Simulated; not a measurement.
Several starts with the same atoms were relaxed. H6O2Si2. Multiplicity 1 throughout.

Each start was first relaxed at a cheaper level, as named. Atoms are numbered as in the pre-relaxed start A:

```xyz
10

Si    -1.1833    -0.4046    -0.1945
Si     1.1590    -0.3789     0.1232
O      1.7851     1.1558    -0.0476
O     -1.9960     0.5060     0.9322
H     -1.4805     0.0717    -1.5769
H     -1.7244    -1.7776    -0.0583
H      1.7954    -1.3230    -0.8390
H      1.5225    -0.7885     1.4998
H      1.8212     1.5338    -0.9300
H     -1.6989     1.4054     1.0914
```
Charge 0, spin multiplicity 1.

A. O[SiH2][SiH2]O; pre-relaxed with B3LYP (VWN5)/def2-TZVP
B. O[SiH](O)[SiH3]; pre-relaxed with B3LYP (VWN5)/def2-TZVP
C. O[SiH2]O[SiH3]; pre-relaxed with B3LYP (VWN5)/def2-TZVP

Task: Which start leads to the lowest structure found with frozen-core MP2/def2-TZVP, restricted?

Result: C (final structure: same bonds; C1).

|  | first stationary point | final structure | point group | ΔE (kcal/mol) |
|---|---|---|---|---|
| A | minimum | same bonds | C1 | 39.3 |
| B | minimum | same bonds | Cs | 31.5 |
| C | minimum | same bonds | C1 | 0.0 |

ΔE is the electronic energy of the final structure above the lowest one found. Bonds are judged by distance (1.2 times the sum of covalent radii, 1.32 for bridging hydrogen, 1.5 where pieces are held stiffly; atoms across a flat four-ring of two O, N, S or halogen bridges, and doubly bridged s-block atoms, are not joined). These are local relaxations, not a global search. Each isomer stands in the conformation that its start led to.
